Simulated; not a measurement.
Reactions of `NC(=S)[O][AlH2]`.

Gas-phase electronic energies from the program, PBE0-D4/def2-TZVP geometries. CBS: MP2 limit from def2 TZ/QZ plus the TZ coupled-cluster correction, frozen cores. This one scheme is used for every species, atoms too. Open shells (•) are unrestricted, without spin–orbit coupling. Spin–orbit coupling would lower the free atoms: a little for Al, C, O, S. Elements past krypton have def2 core potentials. Bonds to Sn are less sure, by a few kJ/mol each and by 10 to 20 or more in all where they break to atoms, as the def2 sets lack core-valence functions. Each species was taken in one conformer, which may not be the lowest. Close contacts that the SMILES don't draw, and that count in the energies: S···Al 2.49 Å in `O[SiH]([AlH2])S`.

```
                                                        reaction  HF/CBS(def2) (kJ/mol)  CCSD(T)/CBS(def2) (kJ/mol)
       `NC(=S)[O][AlH2]` + `CCNC` → `CC[N](C)[AlH2]` + `NC(O)=S`                     39                          16
              `NC(=S)[O][AlH2]` → Al• + C• + 4 H• + N• + O• + S•                   2134                        3171
                   `NC(=S)[O][AlH2]` + H₂ → `[AlH2][O]C=S` + NH₃                    -16                         -14
              `NC(=S)[O][AlH2]` + H₂O → `[OH][AlH2]` + `NC(O)=S`                    -33                         -29
  `NC(=S)[O][AlH2]` + `O[SiH2]S` → `O[SiH]([AlH2])S` + `NC(O)=S`                    149                         109
              `NC(=S)[O][AlH2]` + NH₃ → `NC(N)=S` + `[OH][AlH2]`                    -35                         -35
             `NC(=S)[O][AlH2]` + NH₃ → `[NH2][AlH2]` + `NC(O)=S`                     13                          11
`NC(=S)[O][AlH2]` + `[SH][SnH3]` → `[AlH2][S][SnH3]` + `NC(O)=S`                    -11                         -23
`NC(=S)[O][AlH2]` + `[OH][AlH2]` → `[AlH2][O][AlH2]` + `NC(O)=S`                    -61                         -53
                         `NC(=S)[O][AlH2]` → `N=[C](O)[AlH][SH]`                     40                          20
```

Largest T1 diagnostic: 0.018, for Al•.

Wall-clock times of runs on species here (2 to 15 atoms): PBE0-D4/def2-TZVP relaxation (17 runs), 0.15 to 62 s each; PBE0-D4/def2-TZVP vibrational analysis (15 runs), 0.15 s to 3 min each. They ran on 2 to 4 threads of various AMD EPYC and Arm Neoverse processors (where recorded). Some hosts were shared, so the times are rough. The program was a development build.
